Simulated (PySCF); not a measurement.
Constitutional and geometric isomers with formula H8N2Si2. Isolated molecules, 0 K electronic values unless said otherwise. One relaxed conformer stands for each flexible species; it need not be the lowest. Strings in code marks are SMILES.

Quantity: vertical ionisation energy (energy after one electron is removed minus that of the parent at the parent's geometry), in eV.

Level 1: PBE0-D4/def2-TZVP (PySCF)
Level 2: B3LYP/6-31G* // PBE0-D4/def2-TZVP (PySCF)
Level 3: PBE/6-31G* // PBE0-D4/def2-TZVP (PySCF)
Level 4: minus the HOMO energy of PBE-D3(BJ)/def2-TZVP // PBE0-D4/def2-TZVP (PySCF)

```csv
species,level 1,level 2,level 3,level 4
`N[SiH2]N[SiH3]`,9.26,8.99,8.58,5.99
```
